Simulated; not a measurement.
`NC#CC[SiH3]`, relaxed with RKS PBE-D4/def2-SVP from a rough embedded geometry. The force threshold is 0.03 eV/Å; the program also tests the step.

The species carries charge 0 and has multiplicity 1.

Start:

```xyz
12

N     1.300   -2.398   -1.403
C     0.771   -1.365   -0.568
C     0.310   -0.512    0.137
C    -0.260    0.414    1.084
Si   -1.094    1.900    0.169
H     2.349   -2.493   -1.392
H     0.907   -3.323   -1.341
H     0.546    0.837    1.700
H    -0.937    0.008    1.747
H    -2.202    1.434   -0.635
H    -1.590    2.883    1.180
H    -0.100    2.615   -0.677
```

| step | energy (eV) | largest force (eV/Å) | largest move (Å) |
| --- | --- | --- | --- |
| 1 | -12574.2229 | 5.363 | 0.000 |
| 2 | -12574.5866 | 1.077 | 0.048 |
| 3 | -12574.6275 | 0.220 | 0.043 |
| 4 | -12574.6319 | 0.090 | 0.022 |
| 5 | -12574.6353 | 0.105 | 0.046 |
| 6 | -12574.6370 | 0.077 | 0.041 |
| 7 | -12574.6385 | 0.066 | 0.057 |
| 8 | -12574.6390 | 0.049 | 0.046 |
| 9 | -12574.6397 | 0.085 | 0.050 |
| 10 | -12574.6404 | 0.158 | 0.057 |
| 11 | -12574.6412 | 0.230 | 0.075 |
| 13 (rejected) | -12574.6426 | 0.182 | 0.055 |
| 15 | -12574.6498 | 0.041 | 0.100 |
| 17 | -12574.6531 | 0.034 | 0.072 |
| 19 | -12574.6554 | 0.403 | 0.110 |
| 21 (rejected) | -12574.5702 | 2.944 | 0.066 |
| 23 | -12574.6671 | 0.237 | 0.098 |
| 25 | -12574.6700 | 0.085 | 0.073 |
| 27 | -12574.6710 | 0.034 | 0.024 |
| 29 | -12574.6713 | 0.045 | 0.031 |
| 30 | -12574.6714 | 0.020 | 0.013 |

End:

```xyz
12

N     1.138   -2.441   -1.302
C     0.694   -1.485   -0.454
C     0.235   -0.650    0.323
C    -0.330    0.380    1.178
Si   -0.929    1.860    0.128
H     1.475   -2.102   -2.208
H     1.787   -3.123   -0.895
H     0.404    0.772    1.919
H    -1.205    0.014    1.762
H    -1.988    1.408   -0.838
H    -1.506    2.924    1.027
H     0.224    2.444   -0.640
```

Run time 27 s (4 threads of an AMD EPYC 7B13 on a shared host); peak host memory 0.17 GiB.
